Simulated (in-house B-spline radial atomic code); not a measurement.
Checks on a self-consistent run for the polonium ion Po⁺, [Xe] 4f14 5d10 6s2 (6p1/2)1 (6p3/2)2. Computed with a B-spline radial code for spherical atoms: Dirac-Hartree-Fock, average of the jj configuration, Fermi nucleus of rms radius 5.5628 fm.

```tsv
orbital	q	ε (Eh)	<1/r>	<r²>	small-component weight
1s1/2	2	-3445.08445	105.129	0.000335616	0.10328
2s1/2	2	-627.68870	26.1206	0.00501525	0.023948
2p1/2	2	-602.26510	26.0291	0.00352627	0.024007
2p3/2	4	-511.86328	20.5114	0.00470061	0.020979
3s1/2	2	-155.30168	9.58207	0.0323954	0.0081126
3p1/2	2	-143.86371	9.47861	0.0294464	0.0080447
3p3/2	4	-123.30437	8.03846	0.0356855	0.007175
3d3/2	4	-104.83637	7.91958	0.0272105	0.0070306
3d5/2	6	-100.53297	7.60382	0.0288981	0.0067985
4s1/2	2	-37.85437	4.06175	0.154343	0.002798
4p1/2	2	-32.82343	3.95005	0.156314	0.0027005
4p3/2	4	-27.65626	3.47322	0.18529	0.0023927
4d3/2	4	-19.48478	3.27554	0.190993	0.0021826
4d5/2	6	-18.51032	3.16565	0.201005	0.0020975
4f5/2	6	-7.82275	2.838	0.214206	0.0017316
4f7/2	8	-7.59620	2.79635	0.220011	0.0016967
5s1/2	2	-7.56020	1.68574	0.748564	0.00075011
5p1/2	2	-5.70931	1.56866	0.849115	0.00066722
5p3/2	4	-4.68427	1.39851	1.01774	0.00057025
5d3/2	4	-1.96286	1.14486	1.50276	0.00039845
5d5/2	6	-1.82777	1.10205	1.607	0.00037319
6s1/2	2	-1.09267	0.624434	4.81089	0.00012876
6p1/2	1	-0.70909	0.526586	6.6433	9.1933e-05
6p3/2	2	-0.58014	0.460743	8.44229	7.0604e-05
```

Electron-electron repulsion V_ee = 8102.1184 hartree.

Problem. What total energy follows from the eigenvalues?

Solution. The eigenvalues count the repulsion twice, so E = Σqε - V_ee = -14128.458 - 8102.118 = -22230.576 hartree; the run printed -22230.576.

Problem. Does the Dirac virial theorem hold?

Solution. For a point nucleus E = -2c²Σq·w, with w the small-component weight. Here Σq·w = 0.5916 and c = 137.0360, so the ratio E/(-2c²Σq·w) is 1.000516; the finite nucleus accounts for the departure from 1.

Problem. What diamagnetic shielding (Lamb formula) and susceptibility (Langevin formula) do the radii give?

Solution. σ = (α²/3)Σq<1/r> = 671.583/(3·137.036²) = 11921 ppm, and χ = -0.79199×10⁻⁶·Σq<r²> = -49.92×10⁻⁶ cm³/mol with Σq<r²> = 63.032 bohr². Both are non-relativistic formulas without the paramagnetism of open shells; for so heavy an element the full relativistic shielding is larger by tens of per cent and can be twice as large.

Timing: the run behind this took 1.6 s on one thread (processor not recorded).
